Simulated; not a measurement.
**Strength of the C–B bond: C3H7BF2 → C3H7 + BF2**

Species: C3H7BF2 (isopropyldifluoroborane) `CC(C)B(F)F`, singlet; C3H7 (methylethyl) `C[CH]C`, doublet; BF2 `F[B]F`, doublet. 

Shapes, held fixed at every level: PBE0-D4/def2-TZVP. Programs: an electronic-structure code. Electronic energies: no zero-point or thermal term.

```tsv
level	kind	ΔE (kJ/mol)	less CCSD(T)/CBS estimate	core time (sum over the molecules)
HF/def2-TZVPP	Hartree–Fock	+326.8	-121.0	–
SPW92/def2-TZVPP	LDA	+480.9	+33.1	11 s
B3LYP-D4/def2-TZVPP	global hybrid	+419.4	-28.4	27 s
BHLYP-D4/def2-TZVPP	global hybrid	+422.4	-25.4	20 s
wB97M-V/def2-TZVPP	range-separated hybrid	+450.4	+2.6	67 s
wB97X-V/def2-TZVPP	range-separated hybrid	+446.1	-1.7	51 s
B2PLYP/def2-TZVPP	double hybrid	+423.4	-24.4	34 s
CCSD(T)/CBS estimate	coupled cluster or CI	+447.8	0.0	35 min
```

The highest level, CCSD(T)/CBS estimate, gives ΔE = +447.8 kJ/mol; the levels span +326.8 to +480.9. The column of differences is taken from that level and isn't an error. Hartree–Fock misses the correlation of the pair that is broken and comes out low. No measured value is set beside it here. Open shells run unrestricted. The CBS estimate extrapolates MP2 from def2-TZVPP and def2-QZVPP and adds CCSD(T) − MP2 in the triple-zeta set, cores frozen. Core time is wall time times threads, on shared x86 and Arm servers, and rough.

Run times: 23 of the runs behind this (inputs of 3 to 13 atoms) took 0.91 s to 6.4 min of wall time each (median 4.3 s), on 2 to 4 threads of Arm Neoverse V2 (where recorded). Some hosts were shared with other jobs. The program was a development build.
